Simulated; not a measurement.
Reactions of `[CH3][Sb]1[CH2]O[CH2]1`.

Isolated molecules relaxed with PBE0-D4/def2-TZVP; ΔE leaves out vibrations. CCSD(T)/CBS is the MP2 limit (def2-TZVPP, def2-QZVPP) plus CCSD(T) − MP2 in def2-TZVPP, frozen cores. This one scheme is used for every species, atoms too. Functionals use def2-TZVPP. Open shells (•) are unrestricted, without spin–orbit coupling. Spin–orbit coupling would lower the free atoms: a little for C, O. def2 core potentials past Kr. Bonds to Sb are less sure, by a few kJ/mol each and by 10 to 20 or more in all where they break to atoms, as the def2 sets lack core-valence functions. Each species was taken in one conformer, which may not be the lowest. Close contacts that the SMILES don't draw, and that count in the energies: O···Sb 2.69 Å in `[CH3][Sb]1[CH2]O[CH2]1`.

```
                                          reaction  PBE-D4 (kcal/mol)  CCSD(T)/CBS(def2) (kcal/mol)
   `[CH3][Sb]1[CH2]O[CH2]1` → `[CH3][SbH][C](C)=O`              -22.8                         -19.8
`[CH3][Sb]1[CH2]O[CH2]1` → `C[C@H]1O[C@@H]1[SbH2]`                7.3                          11.0
 `[CH3][Sb]1[CH2]O[CH2]1` → 3 C• + 7 H• + O• + Sb•             1063.4                        1037.9
     `[CH3][Sb]1[CH2]O[CH2]1` → `C[CH]1C[O][SbH]1`              -15.4                         -16.1
```

Largest T1 diagnostic: 0.015, for `[CH3][SbH][C](C)=O`.

Wall times of runs on species here (12 atoms): PBE-D4/def2-TZVPP single point (4 runs), 2.1 to 3.9 s each; PBE0-D4/def2-TZVPP single point (4 runs), 2.1 to 5.5 s each; PBE0-D4/def2-TZVP relaxation (4 runs), 31 to 71 s each; CCSD(T)/def2-TZVPP single point (4 runs), 1.7 to 7.9 min each. They ran on 4 threads of various Arm Neoverse and Intel Xeon processors. The hosts were shared with other jobs. The program was a development build.
